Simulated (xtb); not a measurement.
Input for xtb:
```
$ xtb mol.xyz --gfn 2 --uhf 1 --opt vtight --json

# file mol.xyz
4

C      0.00898726     0.22698917    -0.78728611
C     -0.00388605     0.19663120     0.50152860
H      0.02708367    -0.72312924    -1.36497320
O     -0.04788964     0.21759544     1.75235619
```

Q: What does this run give for the dipole moment, total energy at the end of the optimisation?

A: 
- dipole moment: 2.33 D
- total energy at the end of the optimisation: -8.7288 Eh

Both belong to a linear HCCO: the bent start straightens in this run, and three electrons are spread almost evenly over two near-degenerate levels. The real radical is bent.
